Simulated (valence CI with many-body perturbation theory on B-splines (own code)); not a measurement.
## Db74+: calculated level list

Computed by relativistic CI+MBPT: three valence electrons over a frozen Dirac-Fock core [Ar] 3d10, radial functions for each j: 11 s, 11 p, 10 d, 8 f, 5 g, 2 h, with the one-electron correlation potential Σ1 (screened to all orders), the two-electron term Σ2, the three-electron term Σ3, Breit, model QED; selected single and double excitations, second order for the rest, scaled by the run's own slope (own B-spline code, finite nucleus).

The last digits are not significant, and no measured levels were compared; by estimate large intervals hold to a few tenths of a per cent, small ones and those within an open d or f shell to about a per cent.

Levels 1 to 45 of 188, with energies above the lowest level, (4s^2 4p1/2) J=1/2. "Leading %" is the weight of the configuration and term that name the level; weights of strongly mixed levels are sums over their largest components and can fall short, so below about 35 % the name and the second component can differ from the true leading terms, or belong to a minority configuration. In the jj column 3d3/2^4 stands for four electrons in 3d with j = 3/2. Lifetimes count E1, E2, E3, M1 and M2 decay at the calculated energies, and are blank where another channel may lead or the interval is too uncertain; long ones can be off by a factor of two.

| No. | Configuration | Term | J | E (eV) | Leading % | Leading jj | Lifetime | g |
| --- | --- | --- | --- | --- | --- | --- | --- | --- |
| 1 | 4s2 4p | 2P° | 1/2 | 0.0 | 100 | 4s^2 4p1/2 (100 %) |  | 0.647 |
| 2 | 4s 4p2 | 4P | 1/2 | 189.5 | 48 | 4s 4p1/2^2 (100 %) | 9.41 ps | 2.035 |
| 3 | 4s2 4p | 2P° | 3/2 | 660.5 | 100 | 4s^2 4p3/2 (100 %) | 269 ps | 1.321 |
| 4 | 4s 4p2 | 4P | 3/2 | 825.8 | 87 | 4s 4p1/2 4p3/2 (100 %) | 5.61 ps | 1.615 |
| 5 | 4s 4p2 | 2D | 5/2 | 840.5 | 64 | 4s 4p1/2 4p3/2 (99 %) | 21.8 ps | 1.326 |
| 6 | 4s 4p2 | 2D | 3/2 | 858.9 | 55 | 4s 4p1/2 4p3/2 (95 %) | 103 fs | 1.013 |
| 7 | 4s 4p2 | 2P | 1/2 | 861.8 | 68 | 4s 4p1/2 4p3/2 (100 %) | 58.7 fs | 1.300 |
| 8 | 4s2 4d | 2D | 3/2 | 940.5 | 94 | 4s^2 4d3/2 (94 %) | 44.8 fs | 0.798 |
| 9 | 4p3 | 2P° | 3/2 | 1047.3 | 46 | 4p1/2^2 4p3/2 (94 %) | 147 fs | 1.306 |
| 10 | 4s2 4d | 2D | 5/2 | 1063.1 | 99 | 4s^2 4d5/2 (99 %) | 604 fs | 1.190 |
| 11 | 4s 4p 4d | 4F° | 3/2 | 1091.4 | 75 | 4s 4p1/2 4d3/2 (98 %) | 1.40 ps | 0.514 |
| 12 | 4s 4p 4d | 4F° | 5/2 | 1105.7 | 38 | 4s 4p1/2 4d3/2 (99 %) | 8.49 ps | 1.010 |
| 13 | 4s 4p 4d | 4D° | 1/2 | 1127.1 | 53 | 4s 4p1/2 4d3/2 (100 %) | 48.8 fs | 0.422 |
| 14 | 4s 4p 4d | 2P° | 3/2 | 1131.7 | 32 | 4s 4p1/2 4d3/2 (96 %) | 39.7 fs | 1.236 |
| 15 | 4s 4p 4d | 4P° | 5/2 | 1230.2 | 39 | 4s 4p1/2 4d5/2 (100 %) | 627 fs | 1.353 |
| 16 | 4s 4p 4d | 2F° | 7/2 | 1241.9 | 40 | 4s 4p1/2 4d5/2 (99 %) | 724 fs | 1.229 |
| 17 | 4s 4p 4d | 2F° | 5/2 | 1251.4 | 51 | 4s 4p1/2 4d5/2 (99 %) | 656 fs | 1.032 |
| 18 | 4s 4p 4d | 2P° | 3/2 | 1253.8 | 39 | 4s 4p1/2 4d5/2 (98 %) | 415 fs | 1.118 |
| 19 | 4p2 4d | 2D | 3/2 | 1307.8 | 43 | 4p1/2^2 4d3/2 (99 %) | 2.74 ps | 0.781 |
| 20 | 4s2 4f | 2F° | 5/2 | 1344.1 | 99 | 4s^2 4f5/2 (99 %) | 956 fs | 0.847 |
| 21 | 4s2 4f | 2F° | 7/2 | 1384.8 | 98 | 4s^2 4f7/2 (98 %) | 1.58 ps | 1.134 |
| 22 | 4p2 4d | 2D | 5/2 | 1444.5 | 36 | 4p1/2^2 4d5/2 (97 %) | 640 fs | 1.186 |
| 23 | 4s 4p2 | 4P | 5/2 | 1493.1 | 62 | 4s 4p3/2^2 (97 %) | 243 fs | 1.435 |
| 24 | 4s 4p 4f | 4G | 5/2 | 1509.4 | 67 | 4s 4p1/2 4f5/2 (98 %) | 788 fs | 0.698 |
| 25 | 4s 4p2 | 2S | 1/2 | 1521.5 | 67 | 4s 4p3/2^2 (100 %) | 81.9 fs | 1.959 |
| 26 | 4s 4p 4f | 4G | 7/2 | 1521.6 | 38 | 4s 4p1/2 4f5/2 (98 %) | 896 fs | 0.990 |
| 27 | 4s 4p2 | 2P | 3/2 | 1522.9 | 39 | 4s 4p3/2^2 (66 %) | 58.9 fs | 1.010 |
| 28 | 4s 4p 4f | 2D | 5/2 | 1529.8 | 30 | 4s 4p1/2 4f5/2 (96 %) | 809 fs | 1.069 |
| 29 | 4s 4p 4f | 4F | 3/2 | 1533.3 | 32 | 4s 4p1/2 4f5/2 (66 %) | 105 fs | 0.828 |
| 30 | 4s 4p 4f | 4D | 7/2 | 1552.8 | 38 | 4s 4p1/2 4f7/2 (99 %) | 1.72 ps | 1.220 |
| 31 | 4s 4p 4f | 2G | 9/2 | 1565.3 | 41 | 4s 4p1/2 4f7/2 (100 %) | 1.87 ps | 1.177 |
| 32 | 4s 4p 4f | 2G | 7/2 | 1569.3 | 44 | 4s 4p1/2 4f7/2 (99 %) | 1.58 ps | 1.051 |
| 33 | 4s 4p 4f | 2D | 5/2 | 1571.9 | 42 | 4s 4p1/2 4f7/2 (96 %) | 1.24 ps | 1.065 |
| 34 | 4p3 | 4S° | 3/2 | 1700.2 | 54 | 4p1/2 4p3/2^2 (98 %) | 44.2 fs | 1.447 |
| 35 | 4p3 | 2D° | 5/2 | 1701.3 | 88 | 4p1/2 4p3/2^2 (88 %) | 67.3 fs | 1.168 |
| 36 | 4p3 | 2P° | 1/2 | 1715.7 | 94 | 4p1/2 4p3/2^2 (94 %) | 54.7 fs | 0.654 |
| 37 | 4p2 4f | 2F° | 5/2 | 1724.0 | 39 | 4p1/2^2 4f5/2 (95 %) | 494 fs | 0.858 |
| 38 | 4s 4p 4d | 4D° | 3/2 | 1766.0 | 45 | 4s 4p3/2 4d3/2 (100 %) | 59.7 fs | 1.269 |
| 39 | 4s 4p 4d | 4P° | 1/2 | 1766.4 | 82 | 4s 4p3/2 4d3/2 (99 %) | 67.3 fs | 2.201 |
| 40 | 4p2 4f | 2F° | 7/2 | 1766.7 | 37 | 4p1/2^2 4f7/2 (99 %) | 1.22 ps | 1.133 |
| 41 | 4s 4p 4d | 4D° | 5/2 | 1767.2 | 43 | 4s 4p3/2 4d3/2 (95 %) | 50.8 fs | 1.219 |
| 42 | 4s 4p 4d | 2F° | 7/2 | 1773.6 | 44 | 4s 4p3/2 4d3/2 (98 %) | 66.7 fs | 1.207 |
| 43 | 4s 4p 4d | 2D° | 3/2 | 1793.5 | 59 | 4s 4p3/2 4d3/2 (97 %) | 31.4 fs | 0.981 |
| 44 | 4s 4p 4d | 2F° | 5/2 | 1800.1 | 64 | 4s 4p3/2 4d3/2 (97 %) | 27.6 fs | 0.954 |
| 45 | 4s 4p 4d | 2P° | 1/2 | 1802.7 | 69 | 4s 4p3/2 4d3/2 (95 %) | 27.2 fs | 0.582 |

The ionisation energy to 4s2 1S_0 of the next ion comes out as 6385.8 eV (NIST: 6380 ± 90 eV (theoretical)). All 188 levels together are meant to be complete up to 2658.0 eV.

The calculation behind this took 1.7 min (wall time) on one thread of AMD EPYC 7R43 (Zen 3). The host was shared with other jobs.
